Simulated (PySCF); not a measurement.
## `CC(C)c1ccccn1`, C₈H₁₁N

Molfile (atoms numbered from 1):
```
C8H11N
     RDKit          3D

 20 20  0  0  0  0  0  0  0  0999 V2000
   -1.9247    0.0401    1.2779 C   0  0  0  0  0  0  0  0  0  0  0  0
   -1.4534   -0.1850   -0.1572 C   0  0  0  0  0  0  0  0  0  0  0  0
   -2.1528    0.7637   -1.1284 C   0  0  0  0  0  0  0  0  0  0  0  0
    0.0469   -0.0167   -0.2487 C   0  0  0  0  0  0  0  0  0  0  0  0
    0.8810   -1.0687   -0.6441 C   0  0  0  0  0  0  0  0  0  0  0  0
    2.2549   -0.8546   -0.7099 C   0  0  0  0  0  0  0  0  0  0  0  0
    2.7544    0.4018   -0.3792 C   0  0  0  0  0  0  0  0  0  0  0  0
    1.8434    1.3866    0.0034 C   0  0  0  0  0  0  0  0  0  0  0  0
    0.5326    1.1870    0.0674 N   0  0  0  0  0  0  0  0  0  0  0  0
   -3.0178   -0.0662    1.3541 H   0  0  0  0  0  0  0  0  0  0  0  0
   -1.4611   -0.6781    1.9715 H   0  0  0  0  0  0  0  0  0  0  0  0
   -1.6477    1.0534    1.6061 H   0  0  0  0  0  0  0  0  0  0  0  0
   -1.6872   -1.2237   -0.4474 H   0  0  0  0  0  0  0  0  0  0  0  0
   -1.8532    0.5674   -2.1693 H   0  0  0  0  0  0  0  0  0  0  0  0
   -3.2467    0.6595   -1.0608 H   0  0  0  0  0  0  0  0  0  0  0  0
   -1.8848    1.8042   -0.8904 H   0  0  0  0  0  0  0  0  0  0  0  0
    0.4513   -2.0411   -0.8959 H   0  0  0  0  0  0  0  0  0  0  0  0
    2.9274   -1.6601   -1.0159 H   0  0  0  0  0  0  0  0  0  0  0  0
    3.8239    0.6188   -0.4151 H   0  0  0  0  0  0  0  0  0  0  0  0
    2.1976    2.3894    0.2716 H   0  0  0  0  0  0  0  0  0  0  0  0
  1  2  1  0
  2  3  1  0
  2  4  1  0
  4  5  2  0
  5  6  1  0
  6  7  2  0
  7  8  1  0
  8  9  2  0
  9  4  1  0
  1 10  1  0
  1 11  1  0
  1 12  1  0
  2 13  1  0
  3 14  1  0
  3 15  1  0
  3 16  1  0
  5 17  1  0
  6 18  1  0
  7 19  1  0
  8 20  1  0
M  END
```

Theory: quadratic response CAM-B3LYP/aug-cc-pVDZ first hyperpolarisability, Taylor convention, gas phase (PySCF 2.14.0). Geometry: PBE0-D3(BJ)/def2-SVP.

Give the tensor of the second harmonic β(−2ω;ω,ω) at 1907 nm in the axes of these coordinates.

In au, Taylor convention; rows are the first index (the induced dipole):
```
      xx    yy     zz     xy     xz    yz
x  -72.2  -6.2  -14.4  -21.2   -2.8  +6.4
y  -21.2  +4.5   +8.3   -6.9   +6.2  -5.3
z   -2.8  -5.3  +14.4   +6.2  -14.5  +8.3
```
Norm of βᵢ = ⅓ Σⱼ (βᵢⱼⱼ + βⱼᵢⱼ + βⱼⱼᵢ): 93.9 au, hyper-Rayleigh value 38.0 au.

The PySCF run behind this (20 atoms in its input) needed 88 s on one thread of Arm Neoverse V2, with a peak memory of 1.4 GiB. The host was shared with other jobs.
